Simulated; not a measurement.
Species: furan-2-ylgermane, C$_{4}$H$_{6}$GeO, charge 0, multiplicity 1. 
Geometry from a B3LYP-D3(BJ)/def2-TZVP optimisation:
SMILES: o1[c](ccc1)[GeH3]
```xyz
12

Ge     1.5568     0.0327    -0.0397
C     -0.3808     0.0988     0.0096
C     -1.2718     1.1291     0.0309
C     -2.5806     0.5537     0.0650
C     -2.3988    -0.7894     0.0623
O     -1.0738    -1.0888     0.0289
H      2.0992    -0.6972     1.1999
H      2.0500     1.4868    -0.0543
H      2.0354    -0.7007    -1.3034
H     -1.0243     2.1775     0.0231
H     -3.5238     1.0724     0.0884
H     -3.0731    -1.6274     0.0806
```

Dipole moments at this geometry, in debye (magnitudes).

```csv
level,program,dipole (D)
SVWN5/def2-TZVPD,unnamed code,0.76
BLYP/def2-TZVPD,unnamed code,0.81
r2SCAN/def2-TZVPD,unnamed code,0.81
B97M-V/def2-TZVPD,unnamed code,(withheld)
B3LYP/def2-TZVPD,unnamed code,0.84
PBE0/def2-TZVPD,unnamed code,0.81
BHLYP/def2-TZVPD,unnamed code,0.88
r2SCANh/def2-TZVPD,unnamed code,0.82
r2SCAN0/def2-TZVPD,unnamed code,0.83
HSE06/def2-TZVPD,unnamed code,0.81
CAM-B3LYP/def2-TZVPD,unnamed code,0.83
wB97M-V/def2-TZVPD,unnamed code,0.78
CCSD(T)/aug-cc-pVDZ,unnamed code,(withheld)
```

**Question.** Some entries are withheld; supply them.

**Answer.** 
- B97M-V/def2-TZVPD, dipole (D): 0.91
- CCSD(T)/aug-cc-pVDZ, dipole (D): 0.81
